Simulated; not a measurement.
Bond length: PBE against B3LYP (VWN5) for 7 species with Si–Si bonds (Å; each level at its own relaxed geometries; where no basis is named, def2-TZVP; DFT functionals carry a dispersion term only where D3 is named).

```
species                                                                   quantity    PBE
-----------------------------------------------------------------  ---------------  -----
H8O3Si3 (SMILES O[SiH](O)[Si@H](O)[SiH3]), singlet                 mean Si–Si bond  2.360
H8O2Si3 (SMILES O[Si](O)([SiH3])[SiH3]), singlet                   mean Si–Si bond  2.361
neopentasilane (SMILES [SiH3][Si]([SiH3])([SiH3])[SiH3]), singlet  mean Si–Si bond  2.351
Cl2H4O2Si2 (SMILES O[Si@H](Cl)[Si@H](O)Cl), singlet                mean Si–Si bond  2.361
H6O3Si2 (SMILES O[Si](O)(O)[SiH3]), singlet                        mean Si–Si bond  2.349
F2H6Si3, F[SiH](F)[SiH2][SiH3] (Cs), singlet                       mean Si–Si bond  2.350
[H9Si4]+, (H3Si)3Si+, singlet                                      mean Si–Si bond  2.361
```

Q: Predict the sign and size of the difference between PBE and B3LYP (VWN5) for these rows.

A: Over these rows PBE lies above B3LYP (VWN5) in 3 and below it in 4. Mean signed difference -0.002 Å (median -0.001), mean absolute 0.004 Å. Range: -0.015 ([H9Si4]+, (H3Si)3Si+, singlet) to +0.002 (H6O3Si2 (SMILES O[Si](O)(O)[SiH3]), singlet); nearest: H8O3Si3 (SMILES O[SiH](O)[Si@H](O)[SiH3]), singlet; H8O2Si3 (SMILES O[Si](O)([SiH3])[SiH3]), singlet; Cl2H4O2Si2 (SMILES O[Si@H](Cl)[Si@H](O)Cl), singlet; F2H6Si3, F[SiH](F)[SiH2][SiH3] (Cs), singlet.

```csv
species,quantity,PBE,B3LYP (VWN5),PBE − B3LYP (VWN5)
"[H9Si4]+, (H3Si)3Si+, singlet",mean Si–Si bond,2.361,2.376,-0.015
"neopentasilane (SMILES [SiH3][Si]([SiH3])([SiH3])[SiH3]), singlet",mean Si–Si bond,2.351,2.356,-0.005
"H8O2Si3 (SMILES O[Si](O)([SiH3])[SiH3]), singlet",mean Si–Si bond,2.361,2.361,-0.001
"F2H6Si3, F[SiH](F)[SiH2][SiH3] (Cs), singlet",mean Si–Si bond,2.350,2.351,-0.001
"H8O3Si3 (SMILES O[SiH](O)[Si@H](O)[SiH3]), singlet",mean Si–Si bond,2.360,2.359,+0.001
"Cl2H4O2Si2 (SMILES O[Si@H](Cl)[Si@H](O)Cl), singlet",mean Si–Si bond,2.361,2.360,+0.001
"H6O3Si2 (SMILES O[Si](O)(O)[SiH3]), singlet",mean Si–Si bond,2.349,2.347,+0.002
```

B3LYP (VWN5) is itself an approximate functional, so these are differences between two approximations. How the rows were picked: each rests on the lowest structure that B3LYP (VWN5) found for a species, here main-group singlets alone whose bonds of this kind lie within 0.06 Å of each other, and only if it has the bonds drawn (isomer and cluster sets apart). 7 such values of this class stand on points that pass the checks (modes over 15 cm⁻¹, clear bonding, no singlet with degenerate open orbitals and, where defined, T1 under 0.022 for singlets or 0.03 for open shells and <S²> within 0.1 of the pure value); species with a large T1 in CCSD(T) are not taken. For 7 of them PBE reaches like points (same bonds, angles within 12°, torsions within 30°, angle sums at three-coordinate atoms within 8°) that pass too. All of them are shown. Differences are taken before rounding.
